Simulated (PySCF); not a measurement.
Electric field gradients and quadrupole coupling constants

trans-Ti(NHMe2)2F4, C₄H₁₄F₄N₂Ti (singlet state).
Structure used (PBE0-D3(BJ)/def2-SVP), in Å, numbered top down from 1:
```
atom  x, y, z in Å
Ti1   -0.227   -0.208   -0.022
N2    -0.124   -0.452    2.171
C3    -1.322    0.086    2.811
C4     1.116    0.110    2.702
H5    -0.109   -1.469    2.251
H6    -2.213   -0.390    2.378
H7    -1.374    1.162    2.597
H8    -1.308   -0.072    3.903
H9     1.197   -0.040    3.793
H10    1.972   -0.353    2.196
H11    1.131    1.186    2.478
N12   -0.271    0.067   -2.211
C13    0.322   -1.085   -2.885
C14    0.339    1.339   -2.589
H15   -1.277    0.094   -2.382
H16   -0.200   -1.999   -2.572
H17    1.370   -1.168   -2.567
H18    0.275   -0.986   -3.983
H19    0.298    1.504   -3.679
H20   -0.174    2.157   -2.067
H21    1.386    1.330   -2.258
F22    1.549   -0.186   -0.347
F23   -2.010   -0.186   -0.283
F24   -0.224    1.532    0.454
F25   -0.232   -2.009    0.079
```

Field gradients from the PBE0/pcSseg-1 (pcSseg-2 on Ti) density (PySCF, non-relativistic), principal values in atomic units, ordered |Vxx| ≤ |Vyy| ≤ |Vzz|:

| atom | Vxx | Vyy | Vzz |
| --- | --- | --- | --- |
| N2 | 0.3018 | 0.4817 | -0.7834 |
| N12 | 0.3022 | 0.4820 | -0.7842 |

Find the asymmetry η = (Vxx − Vyy)/Vzz and the couplings χ = eQV/h (234.96 MHz × Q in barn × V in au), with Q(14N) = 0.02044 b.

```json
{"atom": "N2", "environment": "nitrogen bonded to 2 C, Ti and H", "nucleus": "14N", "η": "0.23", "χzz (MHz)": "-3.763", "χxx (MHz)": "1.449", "χyy (MHz)": "2.313"}
{"atom": "N12", "environment": "nitrogen bonded to 2 C, Ti and H", "nucleus": "14N", "η": "0.23", "χzz (MHz)": "-3.766", "χxx (MHz)": "1.451", "χyy (MHz)": "2.315"}
```

What is Vzz at N12 in SI units (1 au = 9.71736 × 10²¹ V/m²)?

-0.7842 au = -7.620 × 10²¹ V/m².

What couplings would deuterons (Q(2H) = 0.00286 b) have in place of the hydrogens, at this geometry?

| atom | bonded to | bond length (Å) | Vzz (au) | η | χzz (kHz) |
| --- | --- | --- | --- | --- | --- |
| H5 | N2 | 1.020 | 0.3615 | 0.13 | 243 |
| H6 | C3 | 1.098 | 0.2853 | 0.08 | 192 |
| H7 | C3 | 1.098 | 0.2833 | 0.06 | 190 |
| H8 | C3 | 1.104 | 0.2813 | 0.07 | 189 |
| H9 | C4 | 1.104 | 0.2815 | 0.07 | 189 |
| H10 | C4 | 1.098 | 0.2856 | 0.08 | 192 |
| H11 | C4 | 1.098 | 0.2835 | 0.07 | 191 |
| H15 | N12 | 1.020 | 0.3619 | 0.13 | 243 |
| H16 | C13 | 1.098 | 0.2852 | 0.08 | 192 |
| H17 | C13 | 1.098 | 0.2832 | 0.06 | 190 |
| H18 | C13 | 1.104 | 0.2818 | 0.07 | 189 |
| H19 | C14 | 1.104 | 0.2818 | 0.07 | 189 |
| H20 | C14 | 1.098 | 0.2857 | 0.08 | 192 |
| H21 | C14 | 1.098 | 0.2833 | 0.06 | 190 |

Isolated species at its PBE0-D3(BJ)/def2-SVP geometry, gas phase. These gradients aren't converged with respect to the basis.

The PBE0/pcSseg-1 Ti:pcSseg-2 NMR shielding run behind this (25 atoms in its input) needed 50 s (wall time) on 2 threads of AMD EPYC 9R45, with a peak memory of 2.8 GiB. The host was shared, so the time is rough.
